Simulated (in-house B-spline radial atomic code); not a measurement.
Successive ionisation energies of meitnerium; each step leads to the configuration of the next row (after the last: [Rn] 5f10). NIST's values go from ground level to ground level; the uncertainty of those that are theory runs from under 0.1 % in few-electron ions to several per cent in heavy many-electron ones. Computed with an all-electron radial atomic-structure program (B-spline basis): non-relativistic Hartree-Fock, average of the configuration, point nuclei.

For ions that NIST doesn't list, the configuration is carried over from the isoelectronic series.

This level leaves out relativity, spin-orbit splitting included, which matters for heavy ions.

```tsv
ion	configuration	ionisation energy (eV)	tabulated value (eV)	tabulated kind	computed minus tabulated (eV)	highest orbital	largest mean radius (bohr)
Mt5+	[Rn] 5f14 6d4	66.81	-	-	-	6d	1.6164
Mt6+	[Rn] 5f14 6d3	80.70	-	-	-	6d	1.5756
Mt7+	[Rn] 5f14 6d2	?	?	tabulated theory	?	?	?
Mt8+	[Rn] 5f14 6d1	109.95	109	tabulated theory	0.95	6d	1.5063
Mt9+	[Rn] 5f14	204.53	187	tabulated theory	17.53	6p	1.2705
Mt10+	[Rn] 5f13	231.12	202	tabulated theory	29.12	6p	1.243
Mt11+	[Rn] 5f12	?	?	tabulated theory	?	?	?
Mt12+	[Rn] 5f11	286.46	257	tabulated theory	29.46	6p	1.1939
```

Problem. Fill in the row of Mt7+.

Solution. ionisation energy (eV): 95.09; tabulated value (eV): 94; computed minus tabulated (eV): 1.09; highest orbital: 6d; largest mean radius (bohr): 1.5392.

Problem. Fill in the row of Mt11+.

Solution. ionisation energy (eV): 258.44; tabulated value (eV): 235.9; computed minus tabulated (eV): 22.54; highest orbital: 6p; largest mean radius (bohr): 1.2175.

Problem. Where is the largest jump?

Solution. From Mt8+ to Mt9+, by a factor of 1.86 (109.95 to 204.53 eV); the highest orbital goes from 6d to 6p.

Timing: 9 timed runs behind this needed 0.11 to 0.32 s of wall time each (median 0.16 s), on one thread (processor not recorded).
